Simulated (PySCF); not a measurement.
Telling isomers of C9H8O2 apart by NMR

- geometry from GFN2-xTB
- shieldings: GIAO PBE0/pcSseg-1
- code: PySCF
- non-relativistic, equivalent nuclei averaged, one computed conformer, in vacuum

Scale: TMS for 1H (31.72 ppm) and 13C (186.93 ppm) (reference shieldings calculated alike). Where no couplings were computed, multiplicities follow the n + 1 count of equivalent neighbours, and m marks all less simple cases (inequivalent or close neighbours, rings, F or P nearby). Shifts are as computed. Against solution values, carbons near 30 ppm lie about +3 ppm off and those near 130 ppm about +5 ppm. Of 1211 compounds with measured shifts, 218 miss one by over three times the rms of a fit or turn the order of signals round; such compounds aren't used in these exercises. OH and NH positions are gas-phase values without hydrogen bonding to other molecules.

(1) Tabulate the signals of `O=Cc1cccc2c1COC2`, `C1=CC(c2ccco2)C=CO1`, `OCc1ccc2occc2c1`, `C1=COC(c2ccco2)=CC1` and their relative energies.

(2) What is the quickest way to tell C1=CC(c2ccco2)C=CO1 from OCc1ccc2occc2c1?

(3) What is the quickest way to tell O=Cc1cccc2c1COC2 from C1=COC(c2ccco2)=CC1?

(4) What is the quickest way to tell OCc1ccc2occc2c1 from C1=COC(c2ccco2)=CC1?

Results:

(1) 
| SMILES | carbon types | δC | δH | E rel. (kcal/mol) |
| --- | --- | --- | --- | --- |
| O=Cc1cccc2c1COC2 | 3×C 4×CH 2×CH2 | 197.2, 151.6, 148.6, 137.8, 134.4, 132.8, 131.8, 80.9, 78.0 | 10.33 (s, 1H), 7.82 (m, 1H), 7.77 (m, 1H), 7.73 (m, 1H), 5.93 (s, 2H), 5.56 (s, 2H) | 0.3 |
| C1=CC(c2ccco2)C=CO1 | 1×C 8×CH | 169.7, 146.3, 143.6, 118.8, 118.8, 110.3, 34.4 | 7.29 (m, 1H), 6.73 (m, 1H), 6.68 (m, 1H), 6.58 (d, 2H), 4.99 (m, 2H), 4.13 (m, 1H) | 34.0 |
| OCc1ccc2occc2c1 | 3×C 5×CH 1×CH2 | 160.6, 151.6, 142.6, 135.2, 128.9, 128.8, 116.3, 113.5, 72.5 | 8.29 (s, 1H), 7.79 (m, 1H), 7.73 (d, 1H), 7.48 (d, 1H), 7.10 (m, 1H), 4.95 (s, 2H), 0.34 (br s, 1H) | 0.0 |
| C1=COC(c2ccco2)=CC1 | 2×C 6×CH 1×CH2 | 155.5, 149.7, 148.2, 146.9, 118.2, 113.9, 105.9, 101.8, 25.1 | 7.47 (m, 1H), 6.74 (m, 1H), 6.66 (m, 1H), 6.59 (d, 1H), 5.59 (t, 1H), 4.87 (m, 1H), 3.18 (m, 2H) | 28.5 |

Energies are electronic energies at PBE0/pcSseg-1 on these geometries, without zero-point or thermal terms, each for the one conformer computed, which needn't be the lowest.

(2) Count the carbon signals: 7 against 9. The first has an sp3 CH on an aromatic ring at 34.4 ppm, the second an sp3 CH2 bonded to O, on an aromatic ring at 72.5 ppm. Their most deshielded carbons lie at 169.7 and 160.6 ppm. In the proton spectra the most deshielded non-exchanging signals are 7.29 (m, 1H) and 8.29 (s, 1H).

(3) Both give the same number of carbon signals, but DEPT or the intensities differ. The first has an sp3 CH2 bonded to O, on an aromatic ring at 80.9 ppm, the second an allylic sp3 CH2 at 25.1 ppm. Their most deshielded carbons lie at 197.2 and 155.5 ppm. In the proton spectra the most deshielded non-exchanging signals are 10.33 (s, 1H) and 7.47 (m, 1H).

(4) Both give the same number of carbon signals, but DEPT or the intensities differ. The first has an sp3 CH2 bonded to O, on an aromatic ring at 72.5 ppm, the second an allylic sp3 CH2 at 25.1 ppm. Their most deshielded carbons lie at 160.6 and 155.5 ppm. In the proton spectra the most deshielded non-exchanging signals are 8.29 (s, 1H) and 7.47 (m, 1H).

Timing: 4 timed runs behind this (PBE0/pcSseg-1 NMR shielding; inputs of 19 atoms) took 30 s to 3.8 min of wall time each, on one thread of Intel Xeon at 2.5 GHz (where recorded). Some hosts were shared with other jobs.
